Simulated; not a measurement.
Reactions of CH2FNSe (`NC(F)=[Se]`).

Gas-phase electronic energies from the program, PBE0-D4/def2-TZVP geometries. CCSD(T)/CBS adds triple-zeta CCSD(T) − MP2 to the extrapolated MP2 energy (def2 sets, frozen cores). This one scheme is used for every species, atoms too. DFT in def2-TZVPP. Open shells (•) are unrestricted, without spin–orbit coupling. Spin–orbit coupling would lower the free atoms: a little for C, F; clearly for Se. Bonds to Se are less sure, by a few kJ/mol each and by 10 to 20 or more in all where they break to atoms, as the def2 sets lack core-valence functions. Scalar relativity is left out up to krypton. One conformer a species, not always the lowest.

| reaction | MP2/CBS(def2) (eV) | LDA (SPW92) (eV) | HF/CBS(def2) (eV) | CCSD(T)/CBS(def2) (eV) |
| --- | --- | --- | --- | --- |
| `NC(F)=[Se]` + H₂S → `FC(S)=[Se]` + NH₃ | 0.37 | 0.55 | 0.84 | 0.44 |
| `NC(F)=[Se]` + H₂ → `NC=[Se]` + H–F | -0.84 | -0.57 | -0.81 | -0.83 |
| `NC(F)=[Se]` + H₂O → `NC(O)=[Se]` + H–F | -0.53 | -0.50 | -0.51 | -0.50 |
| `NC(F)=[Se]` + H₂ → `FC=[Se]` + NH₃ | 0.08 | 0.35 | 0.08 | 0.00 |
| `NC(F)=[Se]` → C• + F• + 2 H• + N• + Se• | 22.92 | 27.03 | 13.76 | 22.13 |

Largest T1 diagnostic: 0.017, for `NC=[Se]`.

Wall times of runs on species here (2 to 7 atoms): PBE0-D4/def2-TZVPP single point (10 runs), 0.05 to 4.7 s each; PBE0-D4/def2-TZVP vibrational analysis (10 runs), 0.15 s to 2.2 min each. They ran on 2 threads of various AMD EPYC and Arm Neoverse processors (where recorded). Some hosts were shared with other jobs. The program was a development build.
